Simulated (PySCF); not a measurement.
C3H6B2.
SMILES with atom numbers: `[BH2:1][BH:2][CH:3]1[CH:4]=[CH:5]1` (hydrogens: H6, H7 on B1; H8 on B2; H9 on C3; H10 on C4; H11 on C5)

Level of theory: PySCF, PBE0-D3(BJ)/def2-SVP geometry optimisation, gas phase.

Problem. Give the optimised bond lengths and angles.

Solution. 
| bond | length (bohr) | order |
| --- | --- | --- |
| B1–B2 | 3.129 | single |
| B2–C3 | 2.927 | single |
| C3–C4, C3–C5 | 2.904 | single |
| C4=C5 | 2.424 | double |
| B1–H6, B1–H7 | 2.294 | single |
| B2–H8 | 2.309 | single |
| C3–H9 | 2.083 | single |
| C4–H10, C5–H11 | 2.051 | single |

Bonds in one row agree within 0.02 bohr and their mean is given. Orders are formal, as drawn. A selection of angles:
| angle | degrees |
| --- | --- |
| B2–B1–H6 | 122.3 |
| H6–B1–H7 | 115.5 |
| B1–B2–C3 | 128.7 |
| B1–B2–H8 | 115.4 |
| C3–B2–H8 | 115.9 |
| B2–C3–C4 | 120.1 |
| B2–C3–H9 | 118.4 |
| C4–C3–C5 | 49.3 |
| C4–C3–H9 | 115.2 |
| C3–C4–C5 | 65.3 |
| C3–C4–H10 | 142.0 |
| C5–C4–H10 | 152.6 |

Torsions: B1–B2–C3–C4 150°; B2–C3–C4–C5 106° (anticlinal); B2–C3–C5–C4 -105° (anticlinal).

B2 (three-coordinate boron) is planar (angles 128.7°, 115.9° and 115.4°, sum 360.0°, 0.00 Å off the plane of its three neighbours). B1 (three-coordinate boron) is planar (angles 122.3°, 122.2° and 115.5°, sum 359.9°, 0.02 Å off the plane of its three neighbours). The C–C distances run from 1.283 Å (C4=C5, drawn double) to 1.537 Å (C3–C5, drawn single), a spread of 0.254 Å. The 3-membered ring C3–C4–C5 has internal angles of 49.3° to 65.3°.

Point group: Cs (tolerance 0.08 Å). Whether it is a minimum is left open (no frequencies). One conformer, not necessarily the lowest.

Hardware: one thread, Arm Neoverse V1 (aarch64), no GPU, shared host. Cost: 21 s, 0.38 GiB resident at most. This is the geometry optimisation.
